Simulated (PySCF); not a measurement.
## A series of related compounds

GIAO PBE0/pcSseg-1 with x2c-TZVPall-2c (s decontracted) on the heavy atoms, X2C, PBE0-D3(BJ)/def2-SVP geometries, gas phase, PySCF. M is the heaviest atom of each compound, L the lightest kind of atom bonded to it; the spin change is spin–orbit less spin-free X2C; one conformer each, equivalent atoms averaged; a dash stands where the basis or a missing run makes a value unusable.

Known, with spin–orbit coupling:
| compound | M | σ(M), ppm | L | σ(L), ppm | spin change at L, ppm | size of Vzz(M), au | ρ(M) less the first compound's, bohr⁻³ |
| --- | --- | --- | --- | --- | --- | --- | --- |
| AuCl3(PMe2H) | Au | 9647 | P | 341.0 | +5.0 | 2.21 | – |

Task: Fill in the table for: AuCl3(PF3); AuCl3(py).

Result: 
```json
{"compound": "AuCl3(PF3)", "M": "Au", "σ(M), ppm": "9774", "L": "P", "σ(L), ppm": "190.3", "spin change at L, ppm": "-40.0", "size of Vzz(M), au": "1.71", "ρ(M) less the first compound's, bohr⁻³": "+0.7"}
{"compound": "AuCl3(py)", "M": "Au", "σ(M), ppm": "9273", "L": "N", "σ(L), ppm": "-13.9", "spin change at L, ppm": "-7.0", "size of Vzz(M), au": "0.80", "ρ(M) less the first compound's, bohr⁻³": "-5.8"}
```

Time and hardware: 6 timed runs behind this (inputs of 8 to 15 atoms) needed 4.9 to 43 min of wall time each (median 15 min), on one thread of Arm Neoverse N1 or Arm Neoverse V1. The hosts were shared, so the times are rough.
